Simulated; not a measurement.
Reactions of `[OH][Zr]([OH])([OH])[Cl]`.

Computed with an electronic-structure code on PBE0-D4/def2-TZVP structures; ΔE is electronic, products minus reactants. CCSD(T)/CBS adds triple-zeta CCSD(T) − MP2 to the extrapolated MP2 energy (def2 sets, frozen cores). This one scheme is used for every species. def2 core potentials past Kr. For Br, Hf, In, Zr outer-core shells are correlated without core-valence functions, which leaves a few kJ/mol of doubt a bond. Scalar relativity is left out up to krypton. One conformer a species, not always the lowest.

Question: Order these by ΔE at CCSD(T)/CBS, lowest first. (Best estimate.)
A. `[OH][Zr]([OH])([OH])[Cl]` + `C[O][Zn][CH3]` → `[CH3][Zr]([OH])([OH])[OH]` + `C[O][Zn][Cl]`
B. `[OH][Zr]([OH])([OH])[Cl]` + `CSB(C)Br` → `[OH][Zr]([OH])([Cl])[Br]` + `CSB(C)O`
C. `[OH][Zr]([OH])([OH])[Cl]` + `OCc1ccccc1` → `[OH][Zr]([OH])([Cl])[c]1ccccc1` + `OCO`
D. `[OH][Zr]([OH])([OH])[Cl]` + `C#[C][Hf]([F])([Cl])[Cl]` → `C#[C][Zr]([OH])([OH])[Cl]` + `[OH][Hf]([F])([Cl])[Cl]`
E. `[OH][Zr]([OH])([OH])[Cl]` + `C#[C][InH2]` → `C#[C][Zr]([OH])([OH])[OH]` + `[Cl][InH2]`

Answer: B (-16.3 kcal/mol), D (-2.6 kcal/mol), E (+8.4 kcal/mol), A (+16.8 kcal/mol), C (+43.9 kcal/mol).

Largest T1 diagnostic: 0.017, for `C#[C][Zr]([OH])([OH])[OH]`.

Wall-clock times of runs on species here: PBE0-D4/def2-TZVP vibrational analysis (12 runs), 5.5 s to 9 min each. They ran on 2 to 4 threads of various AMD EPYC and Arm Neoverse processors (where recorded), plus one NVIDIA H100 GPU for 2 of the runs. Some shared hosts and GPUs; development build.
